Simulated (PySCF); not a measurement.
# How a change of structure moves an absorption spectrum

The calculation used PySCF 2.14.0, density-fitted response routines, TDDFT wB97X-D/def2-SVPD, vertical, gas phase, core orbitals frozen in the response. Geometries: GFN2-xTB; one conformer of each isolated species. Triplets are in the Tamm–Dancoff approximation.

Parent: `CO[C@H]1C=C(F)[SiH2]O1`, with lowest singlet excitation energy 6.83 eV, HOMO–LUMO gap 11.12 eV, lowest triplet energy 4.45 eV, HOMO energy -9.70 eV. Its spectrum: 181 nm (f 0.019); 178 nm (f 0.162); 174 nm (f 0.019); 168 nm (f 0.053); 168 nm (f 0.035).

Shifts from the parent:

| change | SMILES | Δ S1 (eV) | Δ gap (eV) | Δ T1 (eV) | Δ HOMO (eV) |
| --- | --- | --- | --- | --- | --- |
| F replaced by Cl | CO[C@@H]1C=C(Cl)[SiH2]O1 | -0.48 | -0.58 | -0.26 | +0.23 |
| C replaced by Si | FC1=C[C@@H](O[SiH3])O[SiH2]1 | -0.02 | -0.01 | +0.01 | -0.16 |
| terminal F group replaced by H | CO[C@@H]1C=C[SiH2]O1 | -0.01 | +0.04 | +0.09 | -0.09 |
| CH2 replaced by C=O | O=CO[C@@H]1C=C(F)[SiH2]O1 | -0.90 | -0.17 | -0.03 | -0.19 |
| H on C replaced by F | FCO[C@H]1C=C(F)[SiH2]O1 | 0.00 | +0.01 | 0.00 | -0.21 |

Task: Predict the same shifts for this change: C replaced by Si (`CO[Si@@H]1C=C(F)[SiH2]O1`).

Result: Δ lowest singlet excitation energy -0.02 eV, Δ HOMO–LUMO gap -0.16 eV, Δ lowest triplet energy -0.08 eV, Δ HOMO energy -0.15 eV. Spectrum: 182 nm (f 0.192); 181 nm (f 0.015); 174 nm (f 0.038); 172 nm (f 0.037); 163 nm (f 0.018). S1 falls most with CH2 replaced by C=O (-0.90 eV), and none raises it by more than 0.03 eV. S1 is simply the lowest singlet of each species and needn't be the same kind of state throughout. Over these 6 changes the shifts of S1 and of the HOMO–LUMO gap correlate with r = 0.52.

Cost: 7 timed runs behind this (TDDFT wB97X-D/def2-SVPD; inputs of 14 to 15 atoms) took 53 s to 1.8 min of wall time each (median 76 s), on one thread of Arm Neoverse N1 or Arm Neoverse V1. The hosts were shared, so the times are rough.
